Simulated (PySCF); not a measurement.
# Quadrupole couplings in SMILES [O+]#[C-]->[Rh+]1234(<-[C-]#[O+])<-[cH]5[cH]->1[cH]->2[c-]->3(S)[cH]->45, C$_{7}$H$_{5}$O$_{2}$RhS

Cartesian coordinates in Å; atom numbers follow the order of the lines, from 1:
```xyz
16

Rh    0.1638    0.2190   -0.8787
C    -0.7767   -0.6010    1.0601
S    -2.1732   -1.6575    1.2230
C    -0.8901    0.8445    1.0151
C     0.4103    1.3963    1.0631
C     1.3274    0.3009    1.0054
C     0.5937   -0.9320    1.0882
H    -1.6421   -2.7127    0.5701
H    -1.8297    1.3951    1.0151
H     0.6650    2.4538    1.0777
H     2.4136    0.3850    1.0202
H     1.0149   -1.9333    1.1459
C     1.4812    0.2188   -2.1737
O     2.3041    0.2171   -2.9713
C    -1.1408    0.1916   -2.1946
O    -1.9556    0.1805   -2.9991
```

Calculated values (PySCF 2.14.0): field gradients with picture change, PBE0/pcSseg-1 (x2c-TZVPall-2c with s functions decontracted on Rh, pcSseg-1 with s functions decontracted on S), two-component X2C with spin–orbit coupling (screened-nuclear two-electron part), gas phase, finite nuclei, structure from PBE0-D3(BJ)/def2-SVP.

Quadrupole moments (barn): 33S -0.0678, 17O -0.02558.

Question: Give Vzz, the asymmetry η and eQq/h.

Answer: 
| nucleus | atoms | Vzz (au) | η | eQq/h (MHz) |
| --- | --- | --- | --- | --- |
| 33S | S3 | -2.885 | 0.68 | 46.0 |
| 17O | O14/O16 | 0.269 | 0.12 | -1.62 |

Question: What do the heavy atoms' gradients become without picture change?

Answer: 
```csv
atoms,with picture change,without
Rh1,-1.857,-1.646
```

Vzz in au. Without picture change the untransformed operator acts on decoupled orbitals, whose amplitude near the nucleus is too large, though p and d parts of opposite sign can make the total fall.

The PySCF run behind this (16 atoms in its input) took 12 min on one thread of Arm Neoverse V1, with a peak memory of 2.2 GiB. The host was shared, so the time is rough.
